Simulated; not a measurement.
Several starts with the same atoms were relaxed. [Al(Me)(OSi(OH)3)]+. Multiplicity 1 throughout.

Start A:

```xyz
13

Al     1.1110    -0.0752    -1.9536
C      2.4979    -0.0752    -0.5666
H      2.6599    -1.1009    -0.2180
H      2.1666     0.5486     0.2720
H      3.4301     0.3251    -0.9808
O     -0.0288    -0.0752    -0.8138
Si    -1.3657     0.0349     0.2859
O     -2.0896     1.3401    -0.2910
O     -0.7031     0.1222     1.7417
O     -2.2148    -1.3053     0.1019
H     -3.0369     1.4252    -0.3634
H     -0.3170     0.9073     2.1232
H     -2.1094    -2.0713     0.6623
```
Charge +1, spin multiplicity 1.

A. ligands placed rigidly round Al1: bent 90
B. ligands placed rigidly round Al1: bent 120, second arrangement
C. ligands placed rigidly round Al1: bent 120
D. reference geometry (rough xTB geometry)
E. ligands placed rigidly round Al1: bent 150, second arrangement

Q: Pick the start whose final structure lies lowest (PBE0/def2-SVP, restricted as run).

A: A (final structure: formed Al–O, centre planar with angles of 82°, 130° and 147° (bonds: 1 Al–C, 2 Al–O, 3 C–H, 3 H–O, 4 O–Si); C1).

|  | first stationary point | final structure | point group | ΔE (kcal/mol) |
|---|---|---|---|---|
| A | minimum | formed Al–O, centre planar with angles of 82°, 130° and 147° (bonds: 1 Al–C, 2 Al–O, 3 C–H, 3 H–O, 4 O–Si) | C1 | 0.0 |
| B | very flat minimum | same bonds, linear | C1 | 25.9 |
| C | very flat minimum | same bonds, linear | C1 | 25.9 |
| D | very flat minimum | same bonds, linear | C1 | 25.9 |
| E | very flat minimum | same bonds, linear | C1 | 25.9 |

ΔE is the electronic energy of the final structure above the lowest one found. Bonds are judged by distance (1.2 times the sum of covalent radii, 1.32 for bridging hydrogen, 1.5 where pieces are held stiffly; atoms across a flat four-ring of two O, N, S or halogen bridges, and doubly bridged s-block atoms, are not joined). A few starts can't show that the lowest structure is among them.
